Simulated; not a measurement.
Results of a calculation; reference values are marked as such.
Question: The mean radii <r> (bohr) of the occupied orbitals of an atom or ion are listed with their occupations. Level of theory: non-relativistic Kohn-Sham, TPSS, spin-polarised, spherical densities, point nucleus; meta-GGA in the generalised Kohn-Sham scheme (a radial shooting solver on a logarithmic mesh with Libxc functionals).

| orbital | occ. | <r> |
|---|---|---|
| 1s down | 1 | 0.01661 |
| 1s up | 1 | 0.01661 |
| 2s up | 1 | 0.06957 |
| 2s down | 1 | 0.06957 |
| 2p up | 3 | 0.05869 |
| 2p down | 3 | 0.05869 |
| 3s up | 1 | 0.1733 |
| 3s down | 1 | 0.1733 |
| 3p up | 3 | 0.1645 |
| 3p down | 3 | 0.1645 |
| 3d up | 5 | 0.1426 |
| 3d down | 5 | 0.1426 |
| 4s up | 1 | 0.3703 |
| 4s down | 1 | 0.3703 |
| 4p up | 3 | 0.3701 |
| 4p down | 3 | 0.3701 |
| 4d up | 5 | 0.3669 |
| 4d down | 5 | 0.3668 |
| 4f up | 7 | 0.3547 |
| 4f down | 7 | 0.3546 |
| 5s up | 1 | 0.7577 |
| 5s down | 1 | 0.7575 |
| 5p up | 3 | 0.7861 |
| 5p down | 3 | 0.7861 |
| 5d up | 5 | 0.8557 |
| 5d down | 4 | 0.8561 |

Name the element and its charge. Open shells, if any, are filled with parallel spins first.

Answer: Z = 91, protactinium, charge +14: Pa14+ in [Xe] 4f14 5d9. The 1s radius gives Z: for a bare nucleus <r> = 1.5/Z, 0.01648 bohr for Z = 91, and screening makes it slightly larger (0.01661 here). The occupations add up to 77, and the charge is Z minus that.

The run behind this took 0.29 s of wall time on one thread (processor not recorded).
